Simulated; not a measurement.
C2H3NSi, SMILES `C[Si]C#N` (charge 0, multiplicity 3).

Cartesian coordinates (Å):
```xyz
7

C     -1.1137     0.2594     0.1713
Si     0.4108    -0.4531     1.0299
C      1.9566    -0.4792     0.0905
N      2.9742    -0.5194    -0.4682
H     -1.9705     0.2203     0.8424
H     -0.9231     1.2977    -0.1033
H     -1.3343    -0.3257    -0.7225
```
Charge 0, spin multiplicity 3.

Task: Give the CASSCF energy and the corrected energy for frozen-core SC-NEVPT2@CASSCF(2e,2o)/cc-pVTZ // B3LYP-D3(BJ)/def2-TZVP.

Result: 
| Item | Result |
|---|---|
| CASSCF energy | -420.8545 Ha |
| corrected energy | -421.4417 Ha |

A triplet in a (2e,2o) space is a single configuration, so both active natural occupations are 1 by construction and the CASSCF energy equals the restricted open-shell Hartree–Fock energy.
